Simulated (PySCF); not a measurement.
How far are cheaper levels from CCSD(T)/CBS for AtCl?

PySCF; the state is a singlet (closed shell). The composite is CCSD(T) extrapolated to the basis-set limit from two correlation-consistent sets, with core-valence (CV) and scalar-relativistic (SR) terms as its label shows; it has no spin–orbit coupling and nothing beyond (T). Here it is CCSD(T)/CBS(TQ)+CV. It gives Re = 2.412 Å, ωe = 365 cm⁻¹ and De = 2.36 eV to At + Cl.

```csv
level,basis,relativity,Re (Å),ωe (cm⁻¹),De (eV)
RHF,def2-SVP,scalar-relativistic core potentials,2.458,372,0.59
RHF-SCS-MP2,def2-SVP,scalar-relativistic core potentials,2.481,347,1.66
RHF-CCSD,def2-SVP,scalar-relativistic core potentials,2.489,340,1.58
LDA,def2-SVP,scalar-relativistic core potentials,2.452,354,2.99
PBE,def2-SVP,scalar-relativistic core potentials,2.486,335,2.41
r²SCAN,def2-SVP,scalar-relativistic core potentials,2.474,345,2.17
r²SCAN,def2-TZVPP,scalar-relativistic core potentials,2.422,357,2.34
PBE0,cc-pVTZ-PP/cc-pV(T+d)Z,scalar-relativistic core potentials,2.410,370,2.32
PBE0,def2-TZVPP,scalar-relativistic core potentials,2.407,368,2.34
MN15,def2-TZVPP,scalar-relativistic core potentials,2.407,364,2.25
```

Question: Give the difference of each row from the composite.

Answer: 

| level | basis | ΔRe (pm) | Δωe (%) | ΔDe (eV) |
| --- | --- | --- | --- | --- |
| RHF | def2-SVP | +4.6 | +1.9 | -1.77 |
| RHF-SCS-MP2 | def2-SVP | +6.9 | -4.9 | -0.70 |
| RHF-CCSD | def2-SVP | +7.7 | -6.8 | -0.78 |
| LDA | def2-SVP | +4.0 | -3.0 | +0.63 |
| PBE | def2-SVP | +7.4 | -8.2 | +0.05 |
| r²SCAN | def2-SVP | +6.2 | -5.5 | -0.19 |
| r²SCAN | def2-TZVPP | +1.0 | -2.2 | -0.02 |
| PBE0 | cc-pVTZ-PP/cc-pV(T+d)Z | -0.2 | +1.4 | -0.04 |
| PBE0 | def2-TZVPP | -0.5 | +0.8 | -0.02 |
| MN15 | def2-TZVPP | -0.5 | -0.3 | -0.11 |

Question: Which rows come closest in De?

Answer: r²SCAN in def2-TZVPP (-0.02 eV); PBE0 in def2-TZVPP (-0.02 eV), counted from the composite.

Correlated steps freeze the inner cores (9 to 14 orbitals); shallow outer-core shells are correlated. Correlated levels converge slowly with the basis: in double zeta they bind strong bonds too weakly, by up to about 1 eV, and carry superposition errors of some tenths. Spin–orbit coupling is left out, which matters for elements this heavy, above all for dissociation energies. Where the molecule has an RHF reference, its open-shell atoms are computed with UHF.
